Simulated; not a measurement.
All-electron atom: the einsteinium ion Es3+ in [Rn] 5f9.5 7p0.5 (fractional occupations, a model configuration). Method: Dirac Kohn-Sham, LDA (Slater exchange, Perdew-Wang correlation), spin-unpolarised, spherical densities, point nucleus; open shells are shared between the two j in proportion to 2j + 1; computed with a radial shooting solver on a logarithmic mesh with Libxc functionals.

Spin-orbit splittings of the eigenvalues, e(l+1/2) - e(l-1/2), with zeta = 2 splitting/(2l+1) and mean radii in bohr:

shell  occ.  splitting (eV)  zeta (eV)  <r> j=l-1/2  <r> j=l+1/2
2p        6            5552       3701      0.04025      0.05149
3p        6            1304      869.2       0.1229       0.1430
3d       10           252.2      100.9       0.1228       0.1285
4p        6           352.6      235.1       0.2809       0.3196
4d       10           62.84      25.14       0.3134       0.3245
4f       14           17.35      4.956       0.3076       0.3130
5p        6           91.23      60.82       0.5954       0.6766
5d       10           13.55      5.421       0.7404       0.7680
5f      9.5               ?          ?        1.061        1.090
6p        6           15.32      10.21        1.385        1.622
7p      0.5           2.584      1.723        3.347        3.778

Estimate the 5f splitting.

Answer. 1.968 eV (zeta = 0.5623 eV).

The calculation behind this needed 0.32 s on one thread (processor not recorded).
